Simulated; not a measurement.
The same group exchange along the group B, Al, Ga.

Gas-phase electronic energies from the program, PBE0-D4/def2-TZVP geometries. CCSD(T)/CBS adds triple-zeta CCSD(T) − MP2 to the extrapolated MP2 energy (def2 sets, frozen cores). This one scheme is used for every species. DFT in def2-TZVPP. For Ga, Ge outer-core shells are correlated without core-valence functions, which leaves a few kJ/mol of doubt a bond. Scalar relativity is left out up to krypton.

| reaction | CCSD(T)/CBS(def2) (kcal/mol) |
| --- | --- |
| `B[CH2][GeH3]` + `C1=NC1` → `[GeH3][CH]1C=N1` + `BC` | 6.4 |
| `[AlH2][CH2][GeH3]` + `C1=NC1` → `[GeH3][CH]1C=N1` + `[CH3][AlH2]` | ? |
| `[GaH2][CH2][GeH3]` + `C1=NC1` → `[GeH3][CH]1C=N1` + `[CH3][GaH2]` | 4.3 |

Fill in the missing values. (An estimate is asked.)

Computed: `[AlH2][CH2][GeH3]` + `C1=NC1` → `[GeH3][CH]1C=N1` + `[CH3][AlH2]`: +4.4 kcal/mol.

Largest T1 diagnostic: 0.012, for `[GeH3][CH]1C=N1`.

Wall-clock times of runs on species here: PBE0-D4/def2-TZVP vibrational analysis (8 runs), 30 s to 3 min each. They ran on 2 to 4 threads of various AMD EPYC and Arm Neoverse processors (where recorded). Some shared hosts; development build.
